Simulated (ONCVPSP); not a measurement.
## Ra (Z = 88): ONCV pseudisation with LDA (Perdew-Zunger), scalar-relativistic reference atom.

The input file (ONCVPSP 4.0.1):

```
# ATOM AND REFERENCE CONFIGURATION
# atsym  z   nc   nv     iexc    psfile
  Ra 88.00   13    3        3      upf
#
#   n    l    f
    1    0    2.00
    2    0    2.00
    2    1    6.00
    3    0    2.00
    3    1    6.00
    3    2   10.00
    4    0    2.00
    4    1    6.00
    4    2   10.00
    4    3   14.00
    5    0    2.00
    5    1    6.00
    5    2   10.00
    6    0    2.00
    6    1    6.00
    7    0    2.00
#
# PSEUDOPOTENTIAL AND OPTIMIZATION
# lmax
    2
#
#   l,   rc,      ep,       ncon, nbas, qcut
    0    2.85    0.00    3    7    5.00
    1    0.80    0.00    3    7   11.10
    2    3.00    0.23    4    8    3.70
#
# LOCAL POTENTIAL
# lloc, lpopt,  rc(5),   dvloc0
    4    3    0.75    1.00
#
# VANDERBILT-KLEINMAN-BYLANDER PROJECTORs
# l, nproj, debl
    0    2    2.20
    1    2    1.70
    2    2    3.60
#
# MODEL CORE CHARGE
# icmod, fcfact, rcfact
    3    5.75    1.60
#
# LOG DERIVATIVE ANALYSIS
# epsh1, epsh2, depsh
   -3.00    5.00    0.02
#
# OUTPUT GRID
# rlmax, drl
    6.00    0.01
#
# TEST CONFIGURATIONS
# ncnf
    4
# nvcnf
#   n    l    f
    3
    6    0    2.00
    6    1    6.00
    7    0    1.00
#
    3
    6    0    2.00
    6    1    6.00
    7    0    0.00
#
    3
    6    0    2.00
    6    1    6.00
    7    0    1.50
#
    4
    6    0    2.00
    6    1    6.00
    7    0    1.00
    6    2    1.00
#
```

Command:

```bash
oncvpsp.x < Ra.dat > Ra.out
```

The program printed (shortened: citation, most of the input echo, consistency checks and plot data are left out):

```
[... start of the log left out ...]
         0.00100     0.02721        2.67
         0.00010     0.00272        3.56
         0.00001     0.00027        4.37

Calculating optimized projector #   2

 for l=   2

    Fraction of norm inside rc  0.150100
    Optimizing pswf for qcut=   3.69 a_B^-1,  ecut=   6.82 Ha
    Residual kinetic energy error=  5.12D-03 Ha

    Energy error per electron        Cutoff
         Ha          eV             Ha
         0.01000     0.27211        5.86
         0.00100     0.02721       11.31
         0.00010     0.00272       32.12
         0.00001     0.00027       36.60

Construct Vanderbilt / Kleinmman-Bylander projectors

B matrix Hermiticity error, ll=   0
   1   2    8.3805E-05

  Orthonormal projector coefficients  1.7028E+01  8.2152E-01

B matrix Hermiticity error, ll=   1
   1   2    1.6082E-04

  Orthonormal projector coefficients  3.3955E+01  1.0551E+01

B matrix Hermiticity error, ll=   2
   1   2    4.7997E-05

  Orthonormal projector coefficients  7.9447E+00  6.7144E-01
oncvpsp: lschvkbb ERROR   2   1 100
```

The run stopped because the bound-state solver with the separable projectors failed.

The run took about 2.1 s on one core of a shared server CPU.
